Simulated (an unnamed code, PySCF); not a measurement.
C5H7F, SMILES C#CC[C@@H](C)F. Atoms are numbered in the order given.

```xyz
13

C      2.3042     0.6286     0.7647
C      1.4673    -0.0947     0.2729
C      0.4518    -0.9635    -0.3067
C     -0.9438    -0.3444    -0.3661
C     -1.4747     0.1242     0.9665
F     -0.9096     0.7243    -1.2368
H      3.0512     1.2709     1.1929
H      0.7483    -1.2398    -1.3321
H      0.3965    -1.9031     0.2691
H     -1.6244    -1.0974    -0.8033
H     -1.5661    -0.7188     1.6674
H     -0.7976     0.8722     1.4044
H     -2.4666     0.5793     0.8364
```

The structure is a stationary point at PBE0-D3(BJ)/def2-SVP. The structure was generated by enumeration; whether it is a known compound was not checked. The values are those of a single conformer.

Two levels are set side by side: PBE-D3(BJ)/def2-SVP (unnamed code) and PBE0-D3(BJ)/def2-SVP (unnamed code). Each level has its own optimised geometry; the coordinates shown are those of the second. Frequencies come from the Hessian of PySCF at each geometry. Differences are taken from unrounded values.

| quantity | PBE0-D3(BJ) |
|---|---|
| mean bond length (Å) | 1.231 |
| bond C1–C2 (Å) | 1.211 |
| bond C2–C3 (Å) | 1.457 |
| bond C3–C4 (Å) | 1.528 |
| bond C4–C5 (Å) | 1.509 |
| bond C4–F6 (Å) | 1.379 |
| bond C1–H7 (Å) | 1.074 |
| bond C3–H8 (Å) | 1.103 |
| bond C3–H9 (Å) | 1.103 |
| bond C4–H10 (Å) | 1.105 |
| bond C5–H11 (Å) | 1.100 |
| bond C5–H12 (Å) | 1.100 |
| bond C5–H13 (Å) | 1.099 |
| highest harmonic wavenumber (cm⁻¹) | 3491 |
| mean harmonic wavenumber (cm⁻¹) | 1411 |
| zero-point energy (kcal/mol) | 66.58 |

Problem. What does PBE-D3(BJ) give, and how far is it from PBE0-D3(BJ)? (An estimate is asked for; the answer gives what the named calculation found.)

Solution. 
| quantity | PBE-D3(BJ) | PBE-D3(BJ) minus PBE0-D3(BJ) |
|---|---|---|
| mean bond length (Å) | 1.240 | 0.009 |
| bond C1–C2 (Å) | 1.222 | 0.012 |
| bond C2–C3 (Å) | 1.460 | 0.003 |
| bond C3–C4 (Å) | 1.541 | 0.013 |
| bond C4–C5 (Å) | 1.518 | 0.009 |
| bond C4–F6 (Å) | 1.395 | 0.016 |
| bond C1–H7 (Å) | 1.081 | 0.007 |
| bond C3–H8 (Å) | 1.111 | 0.009 |
| bond C3–H9 (Å) | 1.113 | 0.009 |
| bond C4–H10 (Å) | 1.115 | 0.010 |
| bond C5–H11 (Å) | 1.108 | 0.008 |
| bond C5–H12 (Å) | 1.108 | 0.008 |
| bond C5–H13 (Å) | 1.107 | 0.008 |
| highest harmonic wavenumber (cm⁻¹) | 3409 | -82 |
| mean harmonic wavenumber (cm⁻¹) | 1362 | -50 |
| zero-point energy (kcal/mol) | 64.23 | -2.34 |

GGA bonds tend to be longer and softer than those of functionals with exact exchange. Differences between two approximate levels are no errors against the true value.
